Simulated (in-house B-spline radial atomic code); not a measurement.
The outermost shell (largest non-relativistic mean radius) with and without relativity; Dirac values are averaged over j. Computed with a B-spline radial code for spherical atoms: non-relativistic Hartree-Fock and Dirac-Hartree-Fock, averages of the configuration (point nuclei without relativity, finite nuclei with it).

```tsv
ion	configuration	outermost shell	radius non-relativistic (bohr)	radius Dirac (bohr)	radius change (%)	level non-relativistic (eV)	level Dirac (eV)	spin-orbit splitting (eV)
Tl3+	[Xe] 4f14 5d10	5d	1.3149	1.3305	1.1866	-53.183	-51.605	2.4537
Pb3+	[Xe] 4f14 5d10 6s1	6s	2.3941	2.144	-10.446	-36.003	-40.832	-
Bi3+	[Xe] 4f14 5d10 6s2	6s	2.2927	2.058	-10.238	-37.986	-42.96	-
Po3+	[Xe] 4f14 5d10 6s2 6p1	6p	2.4712	2.3824	-3.5938	-33.632	-34.542	3.5354
At3+	[Xe] 4f14 5d10 6s2 6p2	6p	2.3519	2.2681	-3.563	-35.987	-36.972	4.2302
Rn3+	[Xe] 4f14 5d10 6s2 6p3	6p	2.2465	2.1667	-3.5522	-38.352	-39.422	4.9909
```

Time and hardware: 12 timed runs behind this took 0.08 to 1.9 s of wall time each (median 0.75 s), on one thread (processor not recorded).
